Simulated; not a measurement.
A set of 12 reactions (group exchange), with CCSD(T)/CBS values in kJ/mol:

| reaction | ΔE |
| --- | --- |
| `[SiH3][GeH2][SiH2][SiH2][GeH3]` + `[GeH3][GeH3]` → `[SiH3][GeH2][SiH2][GeH2][GeH3]` + `[SiH3][GeH3]` | -16.1 |
| `[SiH3][SbH][SiH3]` + `CON` → `[NH2][SbH][SiH3]` + `CO[SiH3]` | -233.7 |
| `O[SiH](Br)O[SiH3]` + CH₄ → `C[SiH](O)O[SiH3]` + HBr | 106.9 |
| `C/C=C(\O)Cl` + CH₃SH → `CCS` + `C=C(O)Cl` | 8.5 |
| `O[SiH](F)I` + `C[SiH2]O` → `C[Si@H](O)[Si@H](O)F` + HI | 107.4 |
| `BN[SiH](F)F` + `C=CC[SiH3]` → `BC(=C)C[SiH3]` + `N[SiH](F)F` | 110.5 |
| `B[SiH2]B[SiH2]C` + `OC(Cl)Cl` → `C[SiH2]C(Cl)Cl` + `B[SiH2]BO` | -208.3 |
| `OC[SiH](O)S` + SiH₄ → `OC[SiH](O)[SiH3]` + H₂S | 82.1 |
| `CCCCCCCCCCC` + `BS` → `CCCBS` + `CCCCCCCC` | -40.5 |
| `F[SiH2]C[SiH2]F` + `COCI` → `F[SiH2]OCI` + `CC[SiH2]F` | -119.6 |
| `F[CH2][InH][F]` + BH₃ → `[BH2][InH][CH2]F` + H–F | 82.9 |
| `[GeH3]/[N]=C1\O[SiH2]1` + `C[SiH3]` → `C[SiH2][GeH3]` + `N=C1O[SiH2]1` | -4.1 |

Computed with an electronic-structure code on PBE0-D4/def2-TZVP structures; ΔE is electronic, products minus reactants. CCSD(T)/CBS adds triple-zeta CCSD(T) − MP2 to the extrapolated MP2 energy (def2 sets, frozen cores). This one scheme is used for every species. Double bonds are as drawn, so ΔE can hold a change between cis and trans. Functionals use def2-TZVPP. B3LYP here is the variant with VWN-RPA as its local correlation; programs differ in this. def2 core potentials past Kr. For Br, Ge, I, In, Sb outer-core shells are correlated without core-valence functions, which leaves a few kJ/mol of doubt a bond. Scalar relativity is left out up to krypton. Each species was taken in one conformer, which may not be the lowest.

**Question.** Give the mean, mean absolute and largest difference (level minus CCSD(T)/CBS, kJ/mol) for: PBE-D4, B3LYP-D4, ωB97X-V, ωB97M-V, B2PLYP, r2SCAN, B3LYP, HF/def2-TZVPP, MP2/def2-TZVPP, SCS-MP2/def2-TZVPP, CCSD(T)/def2-TZVPP, MP2/def2-QZVPP, SCS-MP2/def2-QZVPP, MP2/CBS(def2). (Estimate.)

**Answer.** Computed: 
```
             level  mean  mean absolute  largest
            PBE-D4   1.5           10.6     31.2
          B3LYP-D4   1.0            3.8     10.2
           ωB97X-V   2.0            4.0     10.4
           ωB97M-V   1.1            2.3      6.4
            B2PLYP   1.1            2.7     11.3
            r2SCAN   2.2            5.2     12.0
             B3LYP   1.3            4.7     13.7
     HF/def2-TZVPP   3.2            7.5     22.0
    MP2/def2-TZVPP   0.2            4.8     11.8
SCS-MP2/def2-TZVPP   0.9            4.8     14.4
CCSD(T)/def2-TZVPP  -0.3            2.9     -7.0
    MP2/def2-QZVPP   0.3            5.6     11.8
SCS-MP2/def2-QZVPP   0.9            5.6    -12.7
     MP2/CBS(def2)   0.5            6.3     14.4
```

The largest T1 diagnostic in the set is 0.017, for `N=C1O[SiH2]1` (customary mark 0.02).

CCSD(T)/CBS is a level of theory with its own doubt, and the functionals carry their triple-zeta basis error, so these figures describe this set and don't rank the functionals.

Wall-clock times of runs on species here (2 to 35 atoms): PBE-D4/def2-TZVPP single point (48 runs), 0.2 to 25 s each on 2 to 11 threads, plus one NVIDIA H100 GPU for 5 of the runs; B3LYP-D4/def2-TZVPP single point (48 runs), 0.25 to 27 s each on 2 to 11 threads, plus one NVIDIA H100 GPU for 5 of the runs; wB97X-V/def2-TZVPP single point (48 runs), 0.4 to 28 s each on 2 to 11 threads, plus one NVIDIA H100 GPU for 5 of the runs; wB97M-V/def2-TZVPP single point (48 runs), 0.55 to 32 s each on 2 to 11 threads, plus one NVIDIA H100 GPU for 5 of the runs; PBE0-D4/def2-TZVP relaxation (48 runs), 0.6 s to 4.5 min each on 2 to 11 threads, plus one NVIDIA H100 GPU for 8 of the runs; PBE0-D4/def2-TZVP vibrational analysis (35 runs), 1.2 s to 4.4 min each on 2 to 4 threads, plus one NVIDIA H100 GPU for 2 of the runs. They ran on various AMD EPYC, Arm Neoverse and Intel Xeon processors (where recorded). Some hosts and some GPUs were shared, and the program was a development build.
